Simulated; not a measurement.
Reactions of C₂H₁₀N₂Si (`CC(N)N[SiH3]`).

Gas-phase electronic energies from the program, PBE0-D4/def2-TZVP geometries. CCSD(T)/CBS adds triple-zeta CCSD(T) − MP2 to the extrapolated MP2 energy (def2 sets, frozen cores). This one scheme is used for every species. DFT in def2-TZVPP. For Ge outer-core shells are correlated without core-valence functions, which leaves a few kJ/mol of doubt a bond. Scalar relativity is left out up to krypton. One conformer a species, not always the lowest.

```tsv
reaction	B2PLYP (eV)	HF/CBS(def2) (eV)
`CC(N)N[SiH3]` + `C[CH2][GeH3]` → `C[CH]([SiH3])[GeH3]` + `CC(N)N`	0.54	0.64
`CC(N)N[SiH3]` → `C[SiH](N)CN`	-0.81	-0.70
`CC(N)N[SiH3]` → `CNC(N)[SiH3]`	1.15	1.28
`CC(N)N[SiH3]` → `CN[SiH2]CN`	0.10	0.13
`CC(N)N[SiH3]` → `NCC[SiH2]N`	-0.41	-0.38
`CC(N)N[SiH3]` + H₂O → `CC(O)N[SiH3]` + NH₃	-0.06	-0.10
`CC(N)N[SiH3]` + H₂ → `NCN[SiH3]` + CH₄	-0.64	-0.80
`CC(N)N[SiH3]` + `C1N[SiH2]1` → `CN1C[SiH2]1` + `NCN[SiH3]`	0.38	0.33
`CC(N)N[SiH3]` → `CC(N)N` + `[SiH2]`	2.87	2.77
`CC(N)N[SiH3]` + `C[SiH](N)S` → `C[SiH](S)N[SiH3]` + `CC(N)N`	-0.11	-0.12
```

Question: Give the CCSD(T)/CBS values in the same order. (Best estimate.)

Answer: the program gave: 0.46, -0.83, 1.16, 0.11, -0.43, 0.00, -0.54, 0.44, 2.91, -0.14 eV.

Largest T1 diagnostic: 0.014, for `[SiH2]`.

Wall times of runs on species here: CCSD(T)/def2-TZVPP single point (19 runs), 0.1 s to 20 min each. They ran on 2 to 4 threads of various AMD EPYC, Arm Neoverse and Intel Xeon processors (where recorded), plus one NVIDIA H100 GPU for 2 of the runs. Some shared hosts and GPUs; development build.
